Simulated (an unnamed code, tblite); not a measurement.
Removing an electron: (NaCCH)2 ring (C4H2Na2). Total charge 0; singlet. Geometry: r2SCAN-D4/def2-SVP. The unnamed code, gas phase; energy differences of separate SCF runs; the oxidised species was run as a doublet alone.

```xyz
8

Na    0.400    0.908    1.165
C    -0.128    1.495   -1.090
C    -0.432    1.629   -2.288
Na   -0.387   -0.910   -1.168
C     0.136   -1.496    1.087
C     0.428   -1.629    2.289
H    -0.681    1.859   -3.313
H     0.665   -1.857    3.317
```

The xTB rows come from tblite. HOMO above LUMO, or a gap near zero within one spin, warns that the state may not be the lowest or that an electron is smeared out.

**Question.** Estimate orbital energies and vertical ionisation energies at: GFN1-xTB; GFN2-xTB; PBE-D4/def2-TZVP; r2SCAN-D4/def2-TZVP; PBE0-D4/def2-TZVP.

**Answer.** 
| level | −HOMO (eV) | vertical IE (eV) | −LUMO (eV) | HOMO–LUMO gap (eV) | remarks |
| --- | --- | --- | --- | --- | --- |
| GFN1-xTB | 10.22 | 12.82 | 5.10 | 5.13 | – |
| GFN2-xTB | 8.66 | 11.70 | 5.99 | 2.67 | – |
| PBE-D4/def2-TZVP | 5.66 | 8.33 | 1.08 | 4.58 | gap within one spin near zero (+1 doublet) |
| r2SCAN-D4/def2-TZVP | 5.84 | 8.35 | 0.48 | 5.36 | gap within one spin near zero (+1 doublet) |
| PBE0-D4/def2-TZVP | 6.80 | 8.63 | 0.56 | 6.24 | – |

Relaxing the oxidised species (r2SCAN-D4/def2-SVP) changes its energy by -0.18 eV at PBE-D4/def2-TZVP, so the adiabatic ionisation energy to this nearest minimum is 8.15 eV. On the way the bond Na1–C6 breaks and the bond C3–Na4 breaks. At PBE0-D4/def2-TZVP it is 8.51 eV. The gap within one spin of the relaxed charge 1 doublet nearly closes, so an electron or hole may be smeared out by delocalisation error.    Raw xTB energy differences between charge states are shifted by several eV; the methods need an empirical correction for them.

Wall times with 8 atoms in the input: PBE-D4/def2-TZVP single point in the unnamed code (3 runs), 7 to 9 s each on 4 threads; r2SCAN-D4/def2-TZVP single point in the unnamed code (2 runs), 9.1 to 13 s each on 4 threads; PBE0-D4/def2-TZVP single point in the unnamed code (2 runs), 7.5 to 24 s each on 4 threads. They ran on Intel Xeon at 2.5 GHz. This isn't a like-for-like benchmark. The hosts were shared with other jobs. The unnamed code was a development build.
